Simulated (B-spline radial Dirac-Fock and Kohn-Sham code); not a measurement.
Method: Dirac-Fock orbitals of the configuration average with a finite nucleus. Computed with a radial B-spline solver.

Q: This computed X-ray form factor belongs to an atom or ion in its tabulated ground configuration. Which?

```tsv
sin θ/λ (Å⁻¹)	f₀
0.06	79.226
0.12	77.026
0.18	73.727
0.36	61.257
0.45	55.352
1.11	30.080
2.2	15.046
4.34	6.972
5.44	5.236
```

A: Fr⁷⁺, with 80 electrons in [Xe] 4f14 5d10 6s2. f₀ tends to the number of electrons as s goes to zero, which the first rows give only roughly, and the rate of fall reflects the nuclear charge, 87.

Q: This computed X-ray form factor belongs to an atom or ion in its tabulated ground configuration. Which?

```
sin θ/λ (Å⁻¹)      f₀
         0.07  27.987
         0.11  27.968
         0.13  27.956
         0.16  27.933
          0.5  27.352
          0.6  27.074
         0.72  26.679
         0.88  26.058
         1.55  22.541
```

A: Es⁷¹⁺, with 28 electrons in [Ar] 3d10. f₀ tends to the number of electrons as s goes to zero, which the first rows give only roughly, and the rate of fall reflects the nuclear charge, 99.

Q: This computed X-ray form factor belongs to an atom or ion in its tabulated ground configuration. Which?

```tsv
sin θ/λ (Å⁻¹)	f₀
0.25	17.838
0.3	17.768
0.45	17.485
0.7	16.793
0.8	16.450
0.9	16.074
1.6	12.935
2.5	9.181
4	6.038
```

A: Re⁵⁷⁺, with 18 electrons in [Ne] 3s2 3p6. f₀ tends to the number of electrons as s goes to zero, which the first rows give only roughly, and the rate of fall reflects the nuclear charge, 75.

Q: This computed X-ray form factor belongs to an atom or ion in its tabulated ground configuration. Which?

| sin θ/λ (Å⁻¹) | f₀ |
| --- | --- |
| 0.07 | 69.421 |
| 0.22 | 64.721 |
| 0.42 | 54.436 |
| 1.01 | 30.417 |
| 1.26 | 24.497 |
| 1.57 | 19.457 |
| 1.95 | 15.855 |
| 3.75 | 7.841 |
| 4.66 | 5.794 |

A: Bi¹³⁺, with 70 electrons in [Xe] 4f14 5d2. f₀ tends to the number of electrons as s goes to zero, which the first rows give only roughly, and the rate of fall reflects the nuclear charge, 83.
